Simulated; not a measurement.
Computed with an electronic-structure code on PBE0-D4/def2-TZVP structures; ΔE is electronic, products minus reactants. CCSD(T)/CBS adds triple-zeta CCSD(T) − MP2 to the extrapolated MP2 energy (def2 sets, frozen cores). Functionals use def2-TZVPP. Elements past krypton have def2 core potentials. For Hf, In outer-core shells are correlated without core-valence functions, which leaves a few kJ/mol of doubt a bond. Each species was taken in one conformer, which may not be the lowest.

Consider the substitution at a C–O bond: `C[O][Hf]([OH])([Cl])[Cl]` + `[OH][In]([Cl])[Cl]` → `C[O][In]([Cl])[Cl]` + `[OH][Hf]([OH])([Cl])[Cl]`.

```tsv
level	ΔE (kcal/mol)
PBE0	4.7
SCS-MP2/def2-TZVPP	5.1
HF/def2-QZVPP	4.6
HF/CBS(def2)	4.6
```

(1) What does CCSD(T)/CBS give? (An estimate is asked.)

Largest T1 diagnostic among the species: 0.015.

Answers

(1) The program gave: +4.0 kcal/mol. The listed levels differ from it by 0.7, 1.1, 0.6, 0.6 kcal/mol.

CCSD(T)/CBS has its own doubt, a few kJ/mol and more with outer-core shells, so smaller differences from it don't rank the levels.

Wall-clock times of runs on species here: CCSD(T)/def2-TZVPP single point (4 runs), 6 s to 3.3 min each. They ran on 2 to 4 threads of AMD EPYC 7R13 or Arm Neoverse V1 (where recorded), plus one NVIDIA H100 GPU for one of the runs. Some shared hosts and GPUs; development build.
